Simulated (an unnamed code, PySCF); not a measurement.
dimethylamine (C2H7N), singlet, at a GFN2-xTB geometry, with bond 8-3 at 1.8 times its length. Base run: CASSCF(2,4)/6-31G run with PySCF.

Here is a job for PySCF.
```python
from pyscf import gto, scf, mcscf
import numpy

mol = gto.Mole()
mol.atom = '''
    C    -0.035698   -0.198129    1.208851
    N    -0.011543    0.580847   -0.011457
    C    -0.031279   -0.245558   -1.200238
    H     0.794952   -0.917191    1.288671
    H     0.001605    0.476314    2.062425
    H    -0.972338   -0.755371    1.245980
    H     0.817452    1.168720   -0.021510
    H     1.464314   -1.544413   -1.287376
    H     0.009203    0.394768   -2.079554
    H    -0.967817   -0.803897   -1.218841
'''
mol.basis = '6-31g'
mol.charge = 0
mol.spin = 0
mol.verbose = 4
mol.build()

mf = scf.RHF(mol)
mf.kernel()
mc = mcscf.CASSCF(mf, 4, 2)
mc.fix_spin_(ss=0.0)
mc.kernel()
occ = numpy.linalg.eigvalsh(mc.fcisolver.make_rdm1(mc.ci, mc.ncas, mc.nelecas))[::-1]
ss = mc.fcisolver.spin_square(mc.ci, mc.ncas, mc.nelecas)[0]
print('natural occupations', occ.round(4), ' <S^2>', round(ss, 4))
```

Programs used: unnamed code, PySCF; a row that names a program was run with it.

The base run was repeated with changes; each row names its change, and settings that it needs were set with it.

```csv
change,ΔE vs base (mEh),natural occupations,<S^2> of the state
base,0.000,1.82 0.18 0.00 0.00,0.00
"active space = 2 electrons, 3 orbitals",0.224,1.82 0.18 0.00,0.00
state_average = 2 states,…,-,-
fix_spin_ = off,0.000,1.82 0.18 0.00 0.00,0.00
"code = unnamed; correction = SC-NEVPT2, all electrons",-284.0,-,-
orbitals = fixed (CASCI); correction = SC-NEVPT2,…,1.91 0.09 0.00 0.00,0.00
code = unnamed,0.012,-,-
correction = SC-NEVPT2,-284.1,1.82 0.18 0.00 0.00,0.00
orbitals = fixed (CASCI),26.471,1.91 0.09 0.00 0.00,0.00
"active space = 4 electrons, 4 orbitals",…,…,0.00
solver = newton,0.000,1.82 0.18 0.00 0.00,0.00
```

Question: What belongs in the gaps?

Answer: 
- state_average = 2 states, ΔE vs base (mEh): 7.112
- orbitals = fixed (CASCI); correction = SC-NEVPT2, ΔE vs base (mEh): -282.3
- active space = 4 electrons, 4 orbitals, ΔE vs base (mEh): -18.276
- active space = 4 electrons, 4 orbitals, natural occupations: 1.98 1.81 0.19 0.02

Active orbitals are taken around the Fermi level unless the row says otherwise; CASSCF can end in different local minima, and two programs can end on different orbitals. State-averaged rows give the lowest state.
